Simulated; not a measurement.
Input file:

```yaml
crystal:
  periodic: [false, false, false]
  atoms:
    - { symbol: Al, position_ang: [0.0, 0.0, 0.0] }
    - { symbol: "N", position_ang: [0.0, 0.0, 2.27] }
    - { symbol: H, position_ang: [-0.877, -0.2713, 2.8] }
    - { symbol: H, position_ang: [0.877, 0.2713, 2.8] }
    - { symbol: F, position_ang: [1.4635, 0.0, -0.845] }
    - { symbol: F, position_ang: [-1.4635, 0.0, -0.845] }
    - { symbol: O, position_ang: [-0.2602, 1.9567, 0.6559] }
    - { symbol: H, position_ang: [-1.1988, 2.262, 0.4419] }
    - { symbol: H, position_ang: [-0.1672, 1.2578, 1.8121] }
basis:
  gaussian: { orbitals: def2-SVP }
hamiltonian:
  xc: pbe
  dispersion: d4
relax:
  f_tol: 0.15
  max_steps: 25
  restrain:
    - { distance: [0, 6], at: 2.98, k: 30.0 }
    - { distance: [8, 1], at: 2.26, k: 30.0 }
    - { distance: [0, 1], at: 1.92, k: 30.0 }
    - { distance: [8, 6], at: 1.01, k: 30.0 }
```

Launched with:

```bash
$ dft run input.yaml --threads 2 --pin off --max-ram 3072MiB --backend cpu --events-out ev --progress --plain --runs-dir out
```

Hardware: 2 threads of Intel(R) Xeon(R) 6975P-C (Granite Rapids), with other jobs on the host.

Roughly how long does this run take, and how much memory?

11 s, with a peak of 0.16 GiB, for 10 ionic steps.
